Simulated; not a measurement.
`FC(F)=C(F)C(F)(F)F` + CH₃SH → `CSC(F)(F)F` + `FC=C(F)F`  (substitution at a C–C bond)

Isolated molecules relaxed with PBE0-D4/def2-TZVP; ΔE leaves out vibrations. CCSD(T)/CBS is the MP2 limit (def2-TZVPP, def2-QZVPP) plus CCSD(T) − MP2 in def2-TZVPP, frozen cores. This one scheme is used for every species. Functionals use def2-TZVPP. B3LYP here is the variant with VWN-RPA as its local correlation; programs differ in this.

Q: Is it downhill or uphill in electronic energy at CCSD(T)/CBS, and by how much? (Best estimate.)

A: Computed: Nearly level: ΔE = -0.02 eV.

Q: What do these levels give: B3LYP-D4, BHLYP-D4, B3LYP, r2SCAN0, BHLYP, CCSD/def2-SVP? (An estimate is asked.)

A: The calculation gave: B3LYP-D4 -0.02, BHLYP-D4 0.02, B3LYP -0.01, r2SCAN0 0.02, BHLYP 0.03, CCSD/def2-SVP 0.16 eV.

Largest T1 diagnostic among the species: 0.013.

At CCSD(T), def2-SVP lies +0.17 eV from the extrapolated value and def2-TZVPP +0.06 eV. Leaving LDA and LC-ωPBE aside and taking each functional with its dispersion term where it has one, the values, not all of them listed here, spread over 0.11 eV, from BLYP-D4 to B97M-V. LDA lies +0.06 eV from PBE without D4. From BLYP to BHLYP (50 % exact exchange), in def2-TZVPP and without D4, ΔE moves by +0.07 eV.

Wall times of runs on species here: PBE0-D4/def2-TZVP vibrational analysis (4 runs), 7.5 s to 1.9 min each. They ran on 2 to 4 threads of various AMD EPYC and Intel Xeon processors (where recorded), plus one NVIDIA H100 GPU for one of the runs. Some shared hosts and GPUs; development build.
